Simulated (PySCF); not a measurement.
# Electron correlation in Db⁸⁸⁺ (dubnium, charge +88)

Starting occupation: [Ne] 3s2 3p5, 3p1/2 with m_j = -1/2, +1/2, 3p3/2 with m_j = -1/2, +1/2, +3/2. Computed with PySCF 2.14 in an uncontracted even-tempered set (17 s from 40 bohr⁻², ratio 2.4; 15 p from 52 bohr⁻², ratio 2.4; 4 d from 180 bohr⁻², ratio 2.6; 4 f from 270 bohr⁻², ratio 2.6), with X2C-1e with screened-nucleus spin-orbit coupling, Gaussian nucleus. Frozen: 1s2; 15 electrons correlated; the 50 highest virtual spinors left out.

MP2 pair energies summed by pair of shells (mhartree):

```tsv
pair	energy	share (%)
2p3/2-2p3/2	-92.39	12.4
2p1/2-2p3/2	-92.19	12.4
3p1/2-3p3/2	-73.36	9.8
2p3/2-3p3/2	-49.68	6.7
2p3/2-3p1/2	-48.95	6.6
3p3/2-3p3/2	-47.63	6.4
2p3/2-2s1/2	-45.27	6.1
3p3/2-3s1/2	-41.91	5.6
3p1/2-3p1/2	-30.00	4.0
2p3/2-3s1/2	-29.74	4.0
2p1/2-2s1/2	-28.59	3.8
3p1/2-3s1/2	-28.08	3.8
2p1/2-2p1/2	-24.81	3.3
2p1/2-3p3/2	-20.43	2.7
2p1/2-3p1/2	-15.86	2.1
2s1/2-2s1/2	-15.76	2.1
2s1/2-3p1/2	-13.31	1.8
3s1/2-3s1/2	-12.96	1.7
2p1/2-3s1/2	-12.00	1.6
2s1/2-3p3/2	-11.75	1.6
2s1/2-3s1/2	-10.41	1.4
```

Total MP2 correlation energy: -745.08 mhartree.

At this charge the one-electron X2C treatment keeps the bare 1/r₁₂, with no two-electron picture change or Breit term. The effect here is smaller than on the frozen 1s shell.
